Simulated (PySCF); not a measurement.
C2H3O3, charge -1, singlet, at a GFN2-xTB geometry (a state made from the parent by changing its charge). Base run: HF/6-31G (PySCF).

Input for PySCF:
```python
from pyscf import gto, scf

mol = gto.M(
    atom='''
C    -1.76589659   -0.11200047   -0.02743657
O    -0.53735807   -0.74233537   -0.16976307
C     0.66761693    0.10054869    0.02363803
O     1.68793855   -0.54610880   -0.12263381
O     0.45977678    1.27447752    0.29095665
H    -1.60536946    0.94715191    0.21412266
H    -2.34484808   -0.58188131    0.78119396
H    -2.34296257   -0.18482680   -0.96100357
''',
    basis='6-31g',
    charge=-1,
    verbose=4,
)

mf = scf.RHF(mol)
mf.kernel()
mf.analyze()
```

Each row names what was changed in the base input (with any setting that the change needs).

| change | ΔE vs base (µEh) | SCF cycles |
|---|---|---|
| base | 0.0 | 11 |
| diis = off; damp = 0.6 (with mf.diis_start_cycle = 200; with mf.max_cycle = 150) | 0.0 | 34 |
| diis_space = 20 | 0.0 | 11 |
| init_guess = atom | 0.0 | 11 |
| init_guess = huckel | 0.0 | 11 |
| solver = newton; init_guess = 1e | 0.0 | - |
| diis_space = 4 | 0.0 | 11 |
| damp = 0.5; diis_start_cycle = 5 | 0.0 | 12 |
| level_shift = 0.1 (with mf.max_cycle = 100) | 0.0 | 11 |
| DIIS = ADIIS | 0.0 | 16 |
| conv_tol = 1e-12 | 0.0 | 15 |
| level_shift = 0.3 (with mf.max_cycle = 100) | 0.0 | 12 |
| diis = off (with mf.max_cycle = 100) | 0.0 | 38 |
